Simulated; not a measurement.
Consider the substitution at a C–Si bond: `C[SiH2]CF` + `N=CO` → `O/C=N/CF` + `C[SiH3]`.

Calculated with an electronic-structure code (gas phase, PBE0-D4/def2-TZVP geometries, no zero-point term in ΔE). CBS: MP2 limit from def2 TZ/QZ plus the TZ coupled-cluster correction, frozen cores. This one scheme is used for every species. DFT in def2-TZVPP. B3LYP here is the variant with VWN-RPA as its local correlation; programs differ in this. HSE06 is defined as in plane-wave codes. Each species was taken in one conformer, which may not be the lowest.

`C[SiH2]CF`:

Z-matrix (Å, degrees):
```
C
Si 1 1.866
H 1 1.092 2 111.1
H 1 1.093 2 111.0 3 -120.4
H 1 1.092 2 110.1 3 119.9
C 2 1.896 1 110.5 3 -177.3
H 2 1.488 1 110.8 3 -56.7
H 2 1.491 1 111.4 3 64.3
F 6 1.395 2 110.1 1 56.9
H 6 1.096 2 111.3 1 -62.7
H 6 1.095 2 111.7 1 177.0
```

`N=CO`:

Z-matrix (Å, degrees):
```
C
O 1 1.336
N 1 1.258 2 122.1
H 1 1.092 2 110.5 3 -180.0
H 2 0.968 1 106.6 3 -0.0
H 3 1.014 1 111.3 2 180.0
```

`O/C=N/CF`:

Z-matrix (Å, degrees):
```
C
F 1 1.390
N 1 1.410 2 114.3
H 1 1.094 2 106.9 3 -121.4
H 1 1.094 2 106.9 3 121.4
C 3 1.256 1 120.9 2 0.0
O 6 1.336 3 122.1 1 180.0
H 6 1.088 3 126.1 1 -0.0
H 7 0.967 6 107.1 3 -0.0
```

`C[SiH3]`:

```xyz
8

C     0.355    0.305   -0.869
Si   -0.318   -0.273    0.778
H    -0.453    0.445   -1.590
H     1.054   -0.427   -1.281
H     0.883    1.255   -0.761
H    -1.271    0.725    1.335
H     0.785   -0.461    1.760
H    -1.034   -1.568    0.629
```

```tsv
level	ΔE (kcal/mol)	difference from CCSD(T)/CBS
LDA (SPW92)	0.0	-3.4
PBE-D4	2.5	-0.9
revPBE-D4	2.6	-0.8
BLYP-D4	2.8	-0.6
r2SCAN-D4	2.3	-1.1
B97M-V	2.4	-1.0
PBE0-D4	2.3	-1.1
B3LYP-D4	2.5	-0.9
r2SCANh-D4	2.3	-1.1
r2SCAN0-D4	2.2	-1.2
HSE06-D4	2.3	-1.1
BHLYP-D4	2.1	-1.3
CAM-B3LYP-D4	1.9	-1.5
ωB97X-V	2.2	-1.2
ωB97M-V	3.1	-0.3
B2PLYP	2.3	-1.1
PBE	2.3	-1.1
revPBE	2.9	-0.5
BLYP	2.5	-0.9
r2SCAN	2.3	-1.1
PBE0	2.1	-1.3
B3LYP	2.2	-1.2
r2SCANh	2.2	-1.2
r2SCAN0	2.1	-1.3
HSE06	2.1	-1.3
BHLYP	1.7	-1.7
CAM-B3LYP	1.7	-1.7
LC-ωPBE	2.4	-1.0
RPA@PBE/def2-TZVPP	2.4	-1.0
HF/def2-SVP	-2.6	-6.0
MP2/def2-SVP	-1.8	-5.2
CCSD/def2-SVP	-1.9	-5.3
CCSD(T)/def2-SVP	-2.1	-5.5
HF/def2-TZVPP	0.9	-2.5
MP2/def2-TZVPP	2.5	-0.9
CCSD(T)/def2-TZVPP	2.4	-1.0
SCS-MP2/def2-QZVPP	2.8	-0.6
HF/CBS(def2)	1.0	-2.4
MP2/CBS(def2)	3.5	0.1
CCSD/CBS(def2)	3.5	0.1
CCSD(T)/CBS	3.4	0
```

Largest T1 diagnostic among the species: 0.014.

Leaving LDA and LC-ωPBE aside and taking each functional with its dispersion term where it has one, the values spread over 1.2 kcal/mol, from CAM-B3LYP-D4 to ωB97M-V. LDA lies −2.3 kcal/mol from PBE without D4. At CCSD(T), def2-SVP lies −5.5 kcal/mol from the extrapolated value and def2-TZVPP −1.0 kcal/mol.

CCSD(T)/CBS has its own doubt, a few kJ/mol and more with outer-core shells, so smaller differences from it don't rank the levels.

Wall times of runs on species here (6 to 11 atoms): BLYP-D4/def2-TZVPP single point (4 runs), 0.65 to 2.8 s each on 2 to 4 threads; PBE0-D4/def2-TZVPP single point (4 runs), 0.7 to 3.8 s each on 2 to 4 threads; CCSD(T)/def2-SVP single point (4 runs), 0.35 to 5.5 s each on 2 to 4 threads; r2SCAN-D4/def2-TZVPP single point (4 runs), 1.4 to 7 s each on 2 to 4 threads; PBE0-D4/def2-TZVP relaxation (4 runs), 2.9 to 29 s each on 2 to 4 threads; CCSD(T)/def2-QZVPP single point, 9.2 min on 2 threads. They ran on Arm Neoverse V1 or Arm Neoverse V2. The hosts were shared with other jobs. The program was a development build.
